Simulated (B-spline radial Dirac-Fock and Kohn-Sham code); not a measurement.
Level of theory: ΔSCF Dirac-Fock with Breit, self-energy and vacuum polarisation, finite nucleus, configuration average; a radial finite-basis atomic code. Free neutral atoms.

Question: Order these X-ray lines by photon energy, lowest first.
A. Re Lη
B. Os Lγ3
C. Np Lβ15
D. Ta Lγ3
E. Sr Kβ3
F. Cu Kα2

Answer: F (8027.1 eV), A (9019.4 eV), D (11279.5 eV), B (12499.7 eV), E (15821.7 eV), C (16789.4 eV).

Values without a named source are computed, but for edge energies of neutral atoms, which are taken from tables.
